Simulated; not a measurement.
Bi4+, 79 electrons, occupied as [Xe] 4f14 5d10 6s1 (the NIST ground configuration).

Calculated with a radial shooting solver on a logarithmic mesh with Libxc functionals: scalar-relativistic Kohn-Sham, SCAN, spin-polarised, spherical densities, finite nucleus; open shells are filled with parallel spins first (spin-orbit coupling, left out, can overturn this in heavy ions); meta-GGA in the generalised Kohn-Sham scheme; Fermi nuclear charge, rms radius 5.5211 fm.

Energy parts (Ry):
| part | energy |
|---|---|
| total | -43048.3888 |
| kinetic | 48794.8862 |
| electron-nucleus | -107336.8653 |
| Hartree | 16283.4115 |
| exchange-correlation | -789.8213 |

Orbitals (lengths in bohr, moments of r in powers of bohr; r(90%) holds 90 % of the orbital's charge):
orbital  occ.  eigenvalue (Ry)       <r^4>   <1/r>  r(90%)
1s up       1        -6671.147   3.332e-07   103.2  0.0290
1s down     1        -6671.142   3.332e-07   103.2  0.0290
2s up       1        -1203.408  0.00004777   24.28   0.103
2s down     1        -1203.406  0.00004777   24.28   0.103
2p up       3        -1029.864  0.00004001   21.23  0.0988
2p down     3        -1029.861  0.00004000   21.23  0.0988
3s up       1        -293.8012    0.001706   9.001   0.252
3s down     1        -293.7998    0.001706   9.001   0.252
3p up       3        -243.9543    0.001919   8.115   0.260
3p down     3        -243.9525    0.001919   8.115   0.260
3d up       5        -193.7016    0.001479   7.599   0.244
3d down     5        -193.6993    0.001479   7.599   0.244
4s up       1        -70.28078     0.03689   3.876   0.539
4s down     1        -70.27953     0.03689   3.875   0.539
4p up       3        -53.87536     0.04963   3.482   0.582
4p down     3        -53.87413     0.04963   3.482   0.582
4d up       5        -35.02850     0.06644   3.132   0.628
4d down     5        -35.02569     0.06645   3.132   0.628
4f up       7        -14.35981      0.1041   2.745   0.697
4f down     7        -14.35453      0.1041   2.745   0.697
5s up       1        -14.81762      0.8612   1.637    1.18
5s down     1        -14.82746      0.8645   1.635    1.19
5p up       3        -10.21904       1.497   1.409    1.36
5p down     3        -10.22972       1.489   1.408    1.36
5d up       5         -5.00998       4.515   1.083    1.80
5d down     5         -4.99009       4.276   1.092    1.78
6s up       1         -3.79956       25.35  0.6545    2.76

The highest occupied level is 6s up at -51.696 eV. Spin moment in Bohr magnetons: 1. Summed over all electrons, <r^2> = 35.73 bohr^2, which gives a Langevin (diamagnetic) susceptibility term of -28.3 x 10^-6 cm^3/mol. For comparison, the ionisation energy in NIST's Atomic Spectra Database is 54.86 eV (measured). In exact Kohn-Sham theory the highest level is minus the ionisation energy, but local and semilocal functionals leave it too shallow, through self-interaction and a potential that decays too fast; potentials with the right tail come closer. The electron density at the nucleus is 3.212e+06 e/bohr^3 (large components only).

Empty levels of this run are not shown, since the potential may be unsettled where no density lies.

The run behind this took 0.24 s of wall time on one thread (processor not recorded).
